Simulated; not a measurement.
`C[SiH2][SiH2]F` + CH₃OH → `CO[SiH2][SiH2]F` + CH₄ at 298.15 K and 1 bar (ligand exchange at the Si–C bond).

Computed with an electronic-structure code on PBE0-D4/def2-TZVP structures; ΔE is electronic, products minus reactants. CBS: MP2 limit from def2 TZ/QZ plus the TZ coupled-cluster correction, frozen cores. This one scheme is used for every species. Each species was taken in one conformer, which may not be the lowest.

```csv
species,CCSD(T)/CBS energy (Eh),H − E (kJ/mol),S (J/(mol·K))
`C[SiH2][SiH2]F`,-720.27653,214.7,350.6
CH₃OH,-115.61712,146.2,238.2
`CO[SiH2][SiH2]F`,-795.46506,233.4,384.6
CH₄,-40.46206,127.4,186.2
```

H − E and S are ideal-gas, rigid-rotor, harmonic terms from PBE0-D4/def2-TZVP, for one conformer and one mirror image of each species. 1 Eh = 2625.50 kJ/mol, R = 8.31446 J/(mol·K).

By hand: ΔE, ΔH, ΔS and ΔG.

ΔE = (-795.46506) + (-40.46206) − (-720.27653) − (-115.61712) = -0.03347 Eh = -87.9 kJ/mol. Δ(H − E) = 233.4 + 127.4 − 214.7 − 146.2 = -0.1, so ΔH = -88.0 kJ/mol. ΔS = 384.6 + 186.2 − 350.6 − 238.2 = -18.0 J/(mol·K). ΔG = -88.0 − 298.15 × (-18.0)/1000 = -82.6 kJ/mol.

By hand: the equilibrium constant, and the temperature at which ΔG would vanish if ΔH and ΔS stayed fixed.

log₁₀ K = −ΔG/(RT ln 10) = 14.5. ΔG = 0 at ΔH/ΔS = 4889 K, far beyond where these terms or the molecules hold.

ΔH outweighs TΔS. A doubt of 5 kJ/mol in ΔE shifts log₁₀ K by 0.9 here. Other conformers and mirror images would add mixing entropy, several J/(mol·K) or more a flexible species. Modes under 60 cm⁻¹, often nearly free rotors, make the harmonic entropy too high. These are equilibria of isolated gas molecules and say nothing of rates. Largest T1 diagnostic: 0.012 (customary marks: 0.02 for closed shells, 0.045 for open ones).

Wall-clock times of runs on species here (5 to 12 atoms): PBE0-D4/def2-TZVP relaxation (4 runs), 0.85 to 36 s each; PBE0-D4/def2-TZVP vibrational analysis (4 runs), 1.7 s to 2.1 min each. They ran on 2 to 4 threads of AMD EPYC 7B13 or Intel Xeon 6975P-C (where recorded). Some hosts were shared, and the program was a development build.
